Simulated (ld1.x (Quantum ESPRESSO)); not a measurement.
What the settings do to the TM potential of Po

Base potential:

Po, norm-conserving Troullier–Martins (Kleinman–Bylander form), made with ld1.x (Quantum ESPRESSO) 7.5 (LDA (PZ), scalar-relativistic). Core [Xe] 4f14, reference 5d10 6s2 6p2.5 (charge +1.5). Waves: 6s (bound): rc 1.55 bohr; 6p (bound): rc 1.75 bohr; 5d (bound): rc 1.20 bohr. Local part: all-electron potential smoothed inside 1.20 bohr (lloc = -2). Core correction: Bessel-smoothed model core inside 1.20 bohr.

Cutoffs, loose and tight: the cutoffs (Ry, on a coarse ladder) from which the occupation-weighted sum of valence levels, in a spherical-Bessel basis at the reference potential, stays within 10 and 1 mRy of its value at 400 Ry. They do not see the model core or the augmentation charge, which bear on the density cutoff. Test errors are all-electron minus pseudo excitation energies from the reference, over the configurations 5d10 6s2 6p4; 5d10 6s2 6p3; 5d10 6s2 6p2; 5d10 6s2 6p3.5; 5d9 6s2 6p5; 5d10 6s2 6p0; 5d10 6s2 6p1 (two spin-polarised tests are not counted in the largest error). A dash means not determined; rows that change the core or the reference have their own tests.

A true bound ghost makes a file unfit for plane-wave use even where its test errors are small: the radial tests pick states by their node count and pass the ghost by.

| change | outcome | cutoff, loose | cutoff, tight | bound ghosts | largest test error (meV) |
| --- | --- | --- | --- | --- | --- |
| base | generated | 100 Ry | 140 Ry | s, p | -314 |
| local potential all-electron potential smoothed inside 1.02 bohr (lloc = -2) | generated | 100 Ry | 140 Ry | s, p | -187 |
| all radii but the core radius scaled by about 1.05 (s 1.64, p 1.84, d 1.26 bohr); local potential all-electron potential smoothed inside 1.26 bohr (lloc = -2) | generated | 90 Ry | 120 Ry | s, p | -363 |
| local potential the d channel | generated | 100 Ry | 140 Ry | s, p | -306 |
| wave 6p (bound): rc 1.75 bohr becomes 6p (bound): rc 2.38 bohr | generated | 100 Ry | 140 Ry | s, p | -331 |
| wave 6s (bound): rc 1.55 bohr becomes 6s (bound): rc 1.52 bohr | generated | 100 Ry | 160 Ry | s, p | -318 |
| reference 5d10 6s2 6p4 | generated | 100 Ry | 140 Ry | s, p | -476 |
| core correction Bessel-smoothed model core inside 1.04 bohr | generated | 100 Ry | 140 Ry | s, p | -315 |
| core [Xe] 4f14 5d10, valence charge 6; reference 6s2 6p4; waves now 6s (bound): rc 1.95 bohr; 6p (bound): rc 2.15 bohr; local potential the p channel; core correction a·sin(br)/r model core inside 1.65 bohr | generated | 30 Ry | 50 Ry | none | -155 |
| type ultrasoft; waves now 6s (bound): rcut 1.35, rcutus 1.55 bohr; 6s channel at -1.75 Ry: rcut 1.35, rcutus 1.55 bohr; 6p (bound): rcut 1.50, rcutus 1.75 bohr; 6p channel at -0.8 Ry: rcut 1.50, rcutus 1.75 bohr; 5d (bound): rcut 1.05, rcutus 1.20 bohr; 5d channel at -2.75 Ry: rcut 1.05, rcutus 1.20 bohr; local potential all-electron potential smoothed inside 1.15 bohr (lloc = -1); augmentation built from norm-conserving waves at rcut, not smoothed further | failed: run_pseudo: Errors in PS-KS equation | – | – | – | – |
| wave 5d (bound): rc 1.20 bohr becomes 5d (bound): rc 1.72 bohr | generated | 70 Ry | 120 Ry | s, p | -316 |

Question: What comes out with this change to the base: wave 5d (bound): rc 1.20 bohr becomes 5d (bound): rc 1.32 bohr?

Answer: outcome: generated; cutoff, loose: 90 Ry; cutoff, tight: 120 Ry; bound ghosts: s, p; largest test error (meV): -315.

Cost: 12 timed runs behind this (1 unconverged or failed) lasted 1.5 to 3.9 s of wall time each (median 2.5 s), on one thread (processor not recorded).
